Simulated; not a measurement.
Zn V, 26 electrons, occupied as [Ar] 3d8. Method: scalar-relativistic Kohn-Sham, r2SCAN, spin-polarised, spherical densities, finite nucleus; open shells are filled with parallel spins first; meta-GGA in the generalised Kohn-Sham scheme; Fermi nuclear charge, rms radius 3.9283 fm; computed with a radial shooting solver on a logarithmic mesh with Libxc functionals.

Normalised radial functions P(r) = r R(r), r in bohr:

| r | 3s down | 3d up |
|---|---|---|
| 0.00189 | 0.0754 | 0.0000 |
| 0.002384 | 0.0932 | 0.0000 |
| 0.00303 | 0.1154 | 0.0000 |
| 0.003821 | 0.1412 | 0.0000 |
| 0.004858 | 0.1727 | 0.0000 |
| 0.006127 | 0.2080 | 0.0001 |
| 0.007788 | 0.2491 | 0.0002 |
| 0.009822 | 0.2923 | 0.0003 |
| 0.01249 | 0.3378 | 0.0006 |
| 0.01575 | 0.3783 | 0.0012 |
| 0.02002 | 0.4097 | 0.0023 |
| 0.02545 | 0.4199 | 0.0044 |
| 0.03209 | 0.3969 | 0.0083 |
| 0.0408 | 0.3245 | 0.0157 |
| 0.05145 | 0.1956 | 0.0284 |
| 0.06541 | -0.0029 | 0.0513 |
| 0.08249 | -0.2440 | 0.0885 |
| 0.1049 | -0.5013 | 0.1501 |
| 0.1322 | -0.6862 | 0.2401 |
| 0.1681 | -0.7168 | 0.3715 |
| 0.212 | -0.5159 | 0.5356 |
| 0.2695 | -0.0607 | 0.7311 |
| 0.3399 | 0.5230 | 0.9189 |
| 0.4321 | 1.0729 | 1.0695 |
| 0.5449 | 1.3500 | 1.1293 |
| 0.6927 | 1.2822 | 1.0744 |
| 0.8736 | 0.9613 | 0.9200 |
| 1.111 | 0.5573 | 0.6943 |
| 1.401 | 0.2517 | 0.4616 |
| 1.78 | 0.0794 | 0.2544 |
| 2.245 | 0.0177 | 0.1152 |
| 2.854 | 0.0023 | 0.0380 |

3s down: eigenvalue -197.34 eV, 2 radial nodes at r = 0.0652, 0.277 bohr, <r> = 0.673 bohr, 90 % of the charge inside 1.00 bohr. 3d up: eigenvalue -75.238 eV, 0 radial nodes, <r> = 0.766 bohr, 90 % of the charge inside 1.27 bohr.

Timing: the calculation behind this took 0.14 s (wall time) on one thread (processor not recorded).
